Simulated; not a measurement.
The palladium ion Pd2.5+, configuration [Kr] 4d(up 5, down 2.5) (fractional occupations, a model configuration).

Calculated with a radial shooting solver on a logarithmic mesh with Libxc functionals: scalar-relativistic Kohn-Sham, PBE, spin-polarised, spherical densities, point nucleus.

Energy parts (Ry):
total: -10088.53980
kinetic: 10464.73133
electron-nucleus: -24274.89476
Hartree: 4007.40825
exchange-correlation: -285.78462

Orbitals (lengths in bohr, moments of r in powers of bohr; <r^-3> diverges for s and p1/2; r(max) is where P^2 peaks):
orbital  occ.  eigenvalue (Ry)      <r^4>   r(max)  <r^-3>     <r^2>
1s down     1        -1778.633  4.882e-06  0.02066       -  0.001371
1s up       1        -1778.633  4.882e-06  0.02066       -  0.001371
2s up       1        -261.7951  0.0008749   0.1168       -   0.02256
2s down     1        -261.7615  0.0008748   0.1168       -   0.02256
2p up       3        -234.9582  0.0006271  0.09340    3504   0.01777
2p down     3        -234.9328  0.0006270  0.09340    3504   0.01777
3s up       1        -49.20536    0.04160   0.3418       -    0.1646
3s down     1        -49.18881    0.04156   0.3418       -    0.1646
3p up       3        -40.38714    0.04476   0.3350   618.3    0.1666
3p down     3        -40.36813    0.04469   0.3350   618.1    0.1665
3d up       5        -26.38855    0.04390   0.2823   84.16    0.1526
3d down     5        -26.35845    0.04378   0.2824   84.13    0.1525
4s up       1         -8.74017      1.505   0.8506       -     1.002
4s down     1         -8.60094      1.499   0.8491       -    0.9995
4p up       3         -6.20699      2.290   0.9077   101.0     1.211
4p down     3         -6.06215      2.294   0.9060   101.6     1.209
4d up       5         -2.58405      8.064    1.067   8.557     2.104
4d down   2.5         -2.44260      8.593    1.065   8.489     2.152

The highest occupied level is 4d down at -33.233 eV. The density falls to 0.001 e/bohr^3 at r = 3.24 bohr. Summed over all electrons, <r^2> = 28.17 bohr^2, which gives a Langevin (diamagnetic) susceptibility term of -22.3 x 10^-6 cm^3/mol. Spin moment in Bohr magnetons: 2.5.

Timing: the calculation behind this took 0.27 s of wall time on one thread (processor not recorded).
